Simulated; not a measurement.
Reactions of CH5NZn, SMILES `N[CH2][ZnH]`.

Isolated molecules relaxed with PBE0-D4/def2-TZVP; ΔE leaves out vibrations. CCSD(T)/CBS is the MP2 limit (def2-TZVPP, def2-QZVPP) plus CCSD(T) − MP2 in def2-TZVPP, frozen cores. This one scheme is used for every species. Double bonds are as drawn, so ΔE can hold a change between cis and trans. def2 core potentials past Kr. For In outer-core shells are correlated without core-valence functions, which leaves a few kJ/mol of doubt a bond. Scalar relativity is left out up to krypton. One conformer a species, not always the lowest.

Q: Order these by ΔE at CCSD(T)/CBS, lowest first. (Estimate.)
A. `N[CH2][ZnH]` + `CCN` → `CCNCN` + `[ZnH2]`
B. `N[CH2][ZnH]` + `C[SiH2]N` → `C[SiH2][NH][ZnH]` + CH₃NH₂
C. `N[CH2][ZnH]` + `[OH][InH][F]` → `N[CH2][Zn][F]` + `[OH][InH2]`
D. `N[CH2][ZnH]` + H–F → `[F][ZnH]` + CH₃NH₂
E. `N[CH2][ZnH]` + `CBNCO` → `C[BH][ZnH]` + `NCNCO`
F. `N[CH2][ZnH]` + `NCC1CO1` → `[ZnH][CH2]C1CO1` + `NCN`
G. `N[CH2][ZnH]` + `C/C=C(\F)[SiH3]` → `C/C=[C](/F)[ZnH]` + `NC[SiH3]`

A: D (-1.28 eV), B (-0.82 eV), F (-0.50 eV), C (-0.31 eV), G (-0.13 eV), A (+0.16 eV), E (+1.90 eV).

Largest T1 diagnostic: 0.018, for `[F][ZnH]`.

Wall times of runs on species here: PBE0-D4/def2-TZVP vibrational analysis (14 runs), 1.2 s to 2.8 min each. They ran on 2 to 4 threads of various AMD EPYC, Arm Neoverse and Intel Xeon processors (where recorded). Some shared hosts; development build.
